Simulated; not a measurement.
Results of a calculation; reference values are marked as such.
All-electron atom: Eu4+ in [Xe] 4f4.5 5f0.5 (fractional occupations, a model configuration). Code: a radial shooting solver on a logarithmic mesh with Libxc functionals. Model: scalar-relativistic Kohn-Sham, XLYP, spin-polarised, spherical densities, point nucleus; open shells are filled with parallel spins first (spin-orbit coupling, left out, can overturn this in heavy ions).

Local quantities along the radius. ELF = 1/(1 + alpha^2) is the electron localisation function; alpha = (tau - tau_W)/tau_unif compares the Pauli kinetic energy density with that of the uniform gas (summed over spins). tau is taken from the large components.

```
   r/bohr * ELF (the largest magnitude, 0.999, reaches the edge; | marks zero)
 0.002314 |                                                      *
 0.003112 |                                                      *
 0.004217 |                                                      *
 0.005715 |                                                      *
 0.007746 |                                                      *
   0.0105 |                                                     *
  0.01423 |                                                   *
  0.01928 |                                         *
  0.02613 |                       *
  0.03513 |                 *
  0.04761 |                             *
  0.06453 |                                        *
  0.08746 |                                  *
   0.1185 |                  *
   0.1606 |                            *
   0.2177 |                                        *
    0.295 |                       *
   0.3967 |               *
   0.5376 |                                       *
   0.7286 |                               *
   0.9875 |                *
    1.338 |                                 *
    1.814 |                                   *
    2.458 |    *
    3.331 *
    4.479 *
     6.07 *
    8.227 *
```

On this mesh the ELF has minima near r = 0.035, 0.12, 0.34, 0.99 bohr, which separate the shells, and maxima near 0.065 (0.74), 0.22 (0.75), 0.54 (0.72), 1.6 (0.71).

Cost: the calculation behind this needed 0.28 s on one thread of Arm Neoverse V2. The host was shared with other jobs.
